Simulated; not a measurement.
Dispersion coefficients C6 (hartree bohr^6) between ground-configuration atoms and ions, from the Casimir-Polder integral (3/pi) of alpha_A(iw) alpha_B(iw). All-electron calculation, scalar-relativistic Kohn-Sham, LDA (Slater exchange, VWN5 correlation), spin-unpolarised, spherical densities, finite nucleus; Fermi nuclear charge, rms radius of each element as measured or else 0.836 A^(1/3) + 0.57 fm. Program: a radial shooting solver on a logarithmic mesh with Libxc functionals. Response by self-consistent Sternheimer equations with the Hartree and adiabatic LDA kernel, the relativistic mass of each level held fixed and spin-orbit coupling left out. For heavy and open-shell atoms this level of theory can miss by tens of per cent.

| C6 | S3+ | Pa | Cr+ | Fr | H |
|---|---|---|---|---|---|
| S3+ | 13.77 |  |  |  |  |
| Pa | 159.7 | 2654 |  |  |  |
| Cr+ | 29.05 | 391.5 | 65.27 |  |  |
| Fr | 176.5 | 3350 | 460.1 | 4608 |  |
| H | 12.76 | 180.5 | 29.01 | 210.4 | 13.45 |

Static polarisabilities (bohr^3): S3+ ([Ne] 3s2 3p1) 5.226, Pa ([Rn] 5f2 6d1 7s2) 156.9, Cr+ ([Ar] 3d5) 17.01, Fr ([Rn] 7s1) 288.8, H (1s1) 7.537. The combination rule 2 Ca Cb / ((alpha_b/alpha_a) Ca + (alpha_a/alpha_b) Cb) gives 145.6 for Pa-S3+, against 159.7 from the integral.

Time and hardware: 5 timed runs behind this took 0.04 to 0.99 s of wall time each (median 0.26 s), on one thread (processor not recorded).
